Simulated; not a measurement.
Two isomers of C2H6OZn: A = `[CH3][Zn][CH2]O`, B = `CO[CH2][ZnH]`.

Calculated with an electronic-structure code (gas phase, PBE0-D4/def2-TZVP geometries, no zero-point term in ΔE). CCSD(T)/CBS is the MP2 limit (def2-TZVPP, def2-QZVPP) plus CCSD(T) − MP2 in def2-TZVPP, frozen cores. DFT in def2-TZVPP. B3LYP here is the variant with VWN-RPA as its local correlation; programs differ in this. Scalar relativity is left out up to krypton. Each species was taken in one conformer, which may not be the lowest.

A:

```xyz
10

C     1.973   -0.162   -0.992
Zn    0.220    0.170   -0.218
C    -1.570    0.441    0.570
O    -2.133   -0.755    1.128
H     2.316   -1.176   -0.772
H     2.715    0.537   -0.598
H     1.947   -0.047   -2.079
H    -2.255    0.735   -0.231
H    -1.602    1.262    1.299
H    -1.611   -1.005    1.892
```

B:

```xyz
10

C    -0.452   -1.111   -1.110
O     0.104   -0.701    0.108
C     0.076    0.706    0.268
Zn    0.886    1.110    2.011
H    -0.393   -2.200   -1.157
H    -1.505   -0.805   -1.193
H     0.096   -0.687   -1.964
H    -0.960    1.078    0.208
H     0.624    1.196   -0.554
H     1.524    1.414    3.383
```

Problem. Which isomer does CCSD(T)/CBS put lower? Give the gap. (Estimate.)

Solution. The calculation gave: A, by 14.6 kcal/mol.

Problem. Give E(B) − E(A) in kcal/mol with B3LYP-D4, CCSD/def2-TZVPP, PBE-D4, PBE0-D4, B2PLYP, r2SCAN-D4, HF/def2-TZVPP. (Estimate.)

Solution. The calculation gave: B3LYP-D4 12.3, CCSD/def2-TZVPP 12.7, PBE-D4 14.1, PBE0-D4 13.3, B2PLYP 13.5, r2SCAN-D4 13.8, HF/def2-TZVPP 8.3. None reverses the order clearly.

Largest T1 diagnostic: 0.013.

From PBE to PBE0 (25 % exact exchange), in def2-TZVPP and without D4, E(B) − E(A) moves by −0.9 kcal/mol. In def2-TZVPP, CCSD(T) changes the Hartree–Fock value by +4.8 kcal/mol (the triples alone add +0.5 kcal/mol) and MP2 by +6.7 kcal/mol.

Wall-clock times of runs on species here (10 atoms): PBE-D4/def2-TZVPP single point (2 runs), 1.9 to 2.4 s each; PBE0-D4/def2-TZVPP single point (2 runs), 2.4 to 3 s each; B3LYP-D4/def2-TZVPP single point (2 runs), 3.4 to 4.6 s each; r2SCAN-D4/def2-TZVPP single point (2 runs), 3.6 to 4.9 s each; PBE0-D4/def2-TZVP relaxation (2 runs), 20 to 25 s each; PBE0-D4/def2-TZVP vibrational analysis, 98 s. They ran on 4 threads of Arm Neoverse V1 or Arm Neoverse V2. The hosts were shared, and the program was a development build.
